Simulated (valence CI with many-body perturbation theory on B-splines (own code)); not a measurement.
**Lv74+: key properties**

Calculated by configuration interaction combined with many-body perturbation theory (CI+MBPT): six valence electrons over a frozen Dirac-Fock core [Kr], radial functions for each j: 7 s, 7 p, 8 d, 6 f, 4 g, 1 h, with the one-electron correlation potential Σ1, the two-electron term Σ2, the three-electron term Σ3, Breit, model QED; selected CI, second order for the rest, scaled by the run's own slope (own B-spline code, finite nucleus).

No measured spectrum was set against this ion. As an estimate, large intervals hold to a few tenths of a per cent, small ones and those within an open d or f shell to about a per cent. Among the levels kept, up to 480 cm⁻¹ of a level comes from second order outside the variational space, and about a tenth of that is noise between levels of different J, which matters for small intervals. The list stops below the first excitations out of the core. Only levels of the ground parity were solved; by the run's estimate the other parity begins above the list, which can be wrong where configurations are misplaced. The start configuration was taken from a lighter ion of the sequence.

Levels are named by their leading jj configuration (3d3/2^4 stands for four electrons in 3d with j = 3/2), which in mixed levels can hold well under half, so a name can repeat and another be missing.

Rates and lifetimes use the calculated energies. Strong lines usually hold to 10 to 20 %, long lifetimes can be off by a factor of two.

**Question.** What is the ground level?

**Answer.** (4d3/2^4 4d5/2^2) J=4, composition 43 % 4d6 3F + 22 % 4d6 5D + 17 % 4d6 1G, g = 1.199.

**Question.** Name the longest-lived excited levels whose lifetime is computed, and their main decay.

**Answer.** (4d3/2^4 4d5/2^2) J=2 at 47782 cm⁻¹ lives 51.6 s, mostly by E2 to (4d3/2^4 4d5/2^2) J=4; (4d3/2^4 4d5/2^2) J=0 at 169970 cm⁻¹ lives 119 ms, mostly by E2 to (4d3/2^4 4d5/2^2) J=2.

**Question.** What is the ionisation energy?

**Answer.** 5792 eV.

**Question.** How well does LS coupling describe the low levels?

**Answer.** Among the lowest 15 levels the leading LS term, summed over configurations, holds 50 % on average. For single configurations the figures are 50 % in LS and 99 % in jj coupling. Terms mix most in the J = 2 level at 1648600 cm⁻¹, where the leading one holds 34 %.

The run behind this took 13 min on one thread of Intel Xeon at 2.3 GHz. The host was shared with other jobs, which can slow a run.
